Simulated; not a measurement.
**Molecular dynamics of ClH$_{8}$NSi$_{2}$**

Input file:

```yaml
crystal:
  periodic: [false, false, false]
  atoms:
    - { symbol: Si, position_ang: [-0.8445, -0.2711, 0.0892] }
    - { symbol: Cl, position_ang: [0.271, -2.2859, -0.87] }
    - { symbol: H, position_ang: [-1.8441, -0.6013, -0.9161] }
    - { symbol: H, position_ang: [-1.3363, 1.0062, 0.6662] }
    - { symbol: "N", position_ang: [-0.5296, -1.0353, 1.5839] }
    - { symbol: H, position_ang: [0.6826, -0.5758, -0.8098] }
    - { symbol: Si, position_ang: [1.0175, 1.2621, -0.8857] }
    - { symbol: H, position_ang: [-0.286, -2.0076, 1.65] }
    - { symbol: H, position_ang: [-0.9037, -0.6681, 2.4418] }
    - { symbol: H, position_ang: [1.8711, 1.6176, 0.2417] }
    - { symbol: H, position_ang: [1.8429, 1.2189, -2.0912] }
    - { symbol: H, position_ang: [0.0589, 2.3403, -1.1] }
magnetization:
  spin_polarized: true
basis:
  gaussian: { orbitals: STO-3G }
hamiltonian:
  xc: cam_b3lyp
  dispersion: d4
md:
  timestep: 0.5
  n_steps: 150
  ensemble: nve
  temperature: 300.0
  initial_velocities: maxwell_boltzmann
  seed: 988730
```

Launched with:

```bash
$ dft run input.yaml --threads 1 --pin off --max-ram 2048MiB --backend cpu --events-out ev --progress --plain --runs-dir out
```

It starts from a rough guess of a transition structure, not a stationary point.

Output, in part (step lines, the closing report, with atoms numbered from 0):

```
md step     0: t =     0.00 fs  T =   300.0 K  F+E_penalty+E_count = -29554.32023899 eV  E_kin = 0.387780 eV  conserved = -29553.93245899 eV  (25 SCF iters)
md step     1: t =     0.50 fs  T =   287.6 K  F+E_penalty+E_count = -29554.30365745 eV  E_kin = 0.371743 eV  conserved = -29553.93191456 eV  (29 SCF iters)
md step     2: t =     1.00 fs  T =   280.9 K  F+E_penalty+E_count = -29554.29477319 eV  E_kin = 0.363039 eV  conserved = -29553.93173396 eV  (29 SCF iters)
md step     3: t =     1.50 fs  T =   281.8 K  F+E_penalty+E_count = -29554.29633249 eV  E_kin = 0.364286 eV  conserved = -29553.93204603 eV  (28 SCF iters)
md step     4: t =     2.00 fs  T =   287.1 K  F+E_penalty+E_count = -29554.30373246 eV  E_kin = 0.371106 eV  conserved = -29553.93262650 eV  (29 SCF iters)
md step     5: t =     2.50 fs  T =   290.3 K  F+E_penalty+E_count = -29554.30832978 eV  E_kin = 0.375264 eV  conserved = -29553.93306548 eV  (29 SCF iters)
md step     6: t =     3.00 fs  T =   286.5 K  F+E_penalty+E_count = -29554.30346527 eV  E_kin = 0.370364 eV  conserved = -29553.93310118 eV  (27 SCF iters)
md step     7: t =     3.50 fs  T =   275.2 K  F+E_penalty+E_count = -29554.28845903 eV  E_kin = 0.355694 eV  conserved = -29553.93276548 eV  (27 SCF iters)
[... lines left out ...]
Total energy: -29557.21610109 eV, -1086.2076571144 hartree
Atom 0 at    -1.413512    -1.152454     0.614361 Å, force     1.098544     0.149059    -1.303161 eV/Å
Atom 1 at     0.215327    -1.899887    -0.921217 Å, force    -2.069228     0.991006     2.117956 eV/Å
Atom 2 at    -2.655516    -1.778463     0.205634 Å, force     0.193626     0.304528    -0.221674 eV/Å
Atom 3 at    -1.344851     0.330432     0.693411 Å, force     0.094880    -0.991937    -0.964816 eV/Å
Atom 4 at    -1.211989    -1.505466     2.253228 Å, force     2.198268     0.709683     0.654457 eV/Å
Atom 5 at     3.205533     1.381094    -1.781613 Å, force     2.242747    -0.614030     0.301068 eV/Å
Atom 6 at     1.938204     1.872226    -1.668310 Å, force    -2.868387     2.936340     0.399288 eV/Å
Atom 7 at    -1.594458    -2.267599     2.815323 Å, force    -0.140943    -0.746233    -0.138506 eV/Å
Atom 8 at    -0.293471    -1.168954     2.669026 Å, force    -1.347939    -0.380595    -0.158971 eV/Å
Atom 9 at     1.250192     1.544633    -0.425796 Å, force     0.304528    -0.641194    -0.597663 eV/Å
Atom 10 at     1.867254     3.397451    -1.529962 Å, force     0.483070    -2.020067    -0.736658 eV/Å
Atom 11 at     1.292150     1.406390    -2.890002 Å, force    -0.189168     0.303440     0.648679 eV/Å
Dipole moment:    -0.411716     0.055195     0.656662 e Å
```

The steps, from the saved trajectory:

```csv
time (fs),T (K),potential energy less start (eV),conserved less start (meV/atom)
0.0,300,0.000,0.00
2.5,290,0.012,-0.05
5.0,239,0.079,0.06
7.5,279,0.027,-0.04
10.0,334,-0.043,0.11
12.5,562,-0.340,-0.10
15.0,605,-0.394,-0.01
17.5,787,-0.631,-0.13
20.0,855,-0.720,-0.15
22.5,812,-0.660,0.14
25.0,1212,-1.182,-0.24
27.5,1370,-1.380,0.21
30.0,1812,-1.957,-0.28
32.5,1872,-2.030,0.10
35.0,2196,-2.453,-0.11
37.5,2401,-2.719,-0.24
40.0,2388,-2.697,0.13
42.5,2711,-3.120,-0.29
45.0,2581,-2.947,0.12
47.5,2676,-3.073,-0.17
50.0,2568,-2.932,-0.01
52.5,2597,-2.970,-0.09
55.0,2672,-3.068,-0.13
57.5,2656,-3.044,0.08
60.0,2981,-3.467,-0.16
62.5,3071,-3.583,-0.08
65.0,3036,-3.538,-0.09
67.5,2891,-3.350,-0.07
70.0,2671,-3.065,0.00
72.5,2641,-3.027,-0.08
75.0,2540,-2.896,-0.02
```

The run went to its last step. The conserved energy stayed within 0.3 meV per atom of its start (net change -0.017 meV per atom), so the integration is sound. The system heated up, since it started high on the potential surface and ran downhill. A run of 0.075 ps of so small a system gives no equilibrium averages. The orbitals stay closed-shell, which can raise the energy where a bond breaks towards radicals; this wasn't checked here. Limits of this set-up: minimal basis.

The step under study would form Si1–Si7, Cl2–H6 and break Si1–Cl2, H6–Si7. These pairs go: Si1–Si7 2.60 → 5.06 Å, Cl2–H6 1.76 → 4.52 Å, Si1–Cl2 2.49 → 2.36 Å, H6–Si7 1.87 → 1.36 Å. In the last frame they stand as before the step (other bonds may differ from the relaxed reactants and products). It ends as ClH4NSi + H4Si. Pairs count as bonded within 1.25 times the sum of covalent radii (0.12 Å more for H–H).

Last frame:

```xyz
12
Properties=species:S:1:pos:R:3
Si -1.413 -1.153 0.614
Cl 0.215 -1.900 -0.921
H -2.655 -1.778 0.206
H -1.345 0.330 0.693
N -1.212 -1.506 2.253
H 3.205 1.381 -1.782
Si 1.938 1.872 -1.668
H -1.595 -2.268 2.815
H -0.293 -1.169 2.669
H 1.250 1.545 -0.426
H 1.867 3.397 -1.530
H 1.292 1.406 -2.890
```

Time of the run: 9.3 min on 1 thread of Arm Neoverse V2, with other jobs on the host, peak memory 0.17 GiB.
